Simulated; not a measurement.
A set of 12 reactions (group exchange), with CCSD(T)/CBS values in kJ/mol:

```csv
reaction,ΔE
`FC[BH][SnH3]` + `CF` → `FBCF` + `[CH3][SnH3]`,-223.1
`Br[SiH]1CC1` + `CF` → `FC[SiH]1CC1` + HBr,114.8
`Cl[SiH](Cl)[GeH3]` + `BNC` → `CN[BH][GeH3]` + `Cl[SiH2]Cl`,18.7
`[GeH3][GeH2][GeH2][GeH2][GeH2][GeH3]` + `[AlH2][SiH3]` → `[SiH3][AlH][GeH3]` + `[GeH3][GeH2][GeH2][GeH2][GeH3]`,8.4
`O=[CH][GeH2][AlH2]` + CH₄ → `[CH3][GeH2][CH]=O` + `[AlH3]`,49.7
`C#C[CH](O)[GeH3]` + `Cl[SiH2]Cl` → `Cl[SiH](Cl)[GeH3]` + `C#CCO`,-37.1
`[CH3][Ga]([SH])[Br]` + SiH₄ → `[CH3][Ga]([SiH3])[SH]` + HBr,120.5
`Cl[SiH2][SeH]` + `B1[SiH2]S1` → `[SeH][SiH]1BS1` + `[SiH3]Cl`,-7.4
`C=CO[Si](O)(O)O` + `OCO[SiH2]O` → `O[SiH2]O[Si](O)(O)O` + `C=COCO`,-34.1
`C=NB(O)F` + CH₄ → `C=NB(C)F` + H₂O,114.8
`[CH3][SnH2][SiH2][InH][Cl]` + CH₄ → `C[SiH2][SnH2][CH3]` + `[Cl][InH2]`,67.6
`C[SiH2][AlH][O][SiH3]` + `CCl` → `C[SiH2][AlH][CH2]Cl` + `O[SiH3]`,152.8
```

Program: an electronic-structure code. Geometries: PBE0-D4/def2-TZVP. ΔE: electronic, gas phase. CBS: MP2 limit from def2 TZ/QZ plus the TZ coupled-cluster correction, frozen cores. This one scheme is used for every species. DFT in def2-TZVPP. B3LYP here is the variant with VWN-RPA as its local correlation; programs differ in this. Elements past krypton have def2 core potentials. For Br, Ga, Ge, In, Se, Sn outer-core shells are correlated without core-valence functions, which leaves a few kJ/mol of doubt a bond. Scalar relativity is left out up to krypton. One conformer a species, not always the lowest. Close contacts that the SMILES don't draw, and that count in the energies: Cl···Al 2.46 Å in `C[SiH2][AlH][CH2]Cl`.

Task: Give the mean, mean absolute and largest difference (level minus CCSD(T)/CBS, kJ/mol) for: r2SCAN-D4, B3LYP-D4, ωB97M-V, B2PLYP, PBE, r2SCAN, PBE0, B3LYP, MP2/def2-TZVPP, HF/def2-QZVPP, MP2/def2-QZVPP, SCS-MP2/def2-QZVPP, HF/CBS(def2), CCSD/CBS(def2). (Estimate.)

Result: Computed: 
| level | mean | mean absolute | largest |
| --- | --- | --- | --- |
| r2SCAN-D4 | 0.0 | 3.4 | 9.7 |
| B3LYP-D4 | 1.6 | 3.4 | 6.3 |
| ωB97M-V | -0.8 | 3.0 | -9.6 |
| B2PLYP | 0.7 | 3.1 | 7.3 |
| PBE | -2.3 | 7.7 | 15.2 |
| r2SCAN | -0.2 | 3.6 | 10.0 |
| PBE0 | -1.4 | 4.9 | -9.8 |
| B3LYP | 0.4 | 4.6 | -9.9 |
| MP2/def2-TZVPP | 0.8 | 4.5 | -11.2 |
| HF/def2-QZVPP | 4.5 | 11.4 | 30.2 |
| MP2/def2-QZVPP | 1.0 | 4.2 | -10.8 |
| SCS-MP2/def2-QZVPP | 1.4 | 4.5 | 9.7 |
| HF/CBS(def2) | 4.5 | 11.5 | 30.5 |
| CCSD/CBS(def2) | 0.5 | 1.6 | 5.4 |

The largest T1 diagnostic in the set is 0.017, for `B1[SiH2]S1` (customary mark 0.02).

CCSD(T)/CBS is a level of theory with its own doubt, and the functionals carry their triple-zeta basis error, so these figures describe this set and don't rank the functionals.

Wall times of runs on species here (2 to 20 atoms): PBE0-D4/def2-TZVPP single point (42 runs), 0.2 to 13 s each on 2 to 11 threads, plus one NVIDIA H100 GPU for 6 of the runs; B97M-V/def2-TZVPP single point (29 runs), 0.55 to 26 s each on 2 to 11 threads, plus one NVIDIA H100 GPU for 3 of the runs; MP2/def2-QZVPP single point (31 runs), 3.7 to 69 s each on 2 to 11 threads, plus one NVIDIA H100 GPU for 6 of the runs; PBE0-D4/def2-TZVP vibrational analysis (27 runs), 0.8 s to 7.1 min each on 2 to 4 threads, plus one NVIDIA H100 GPU for one of the runs. They ran on various AMD EPYC, Arm Neoverse and Intel Xeon processors (where recorded). Some hosts and some GPUs were shared with other jobs. The program was a development build.
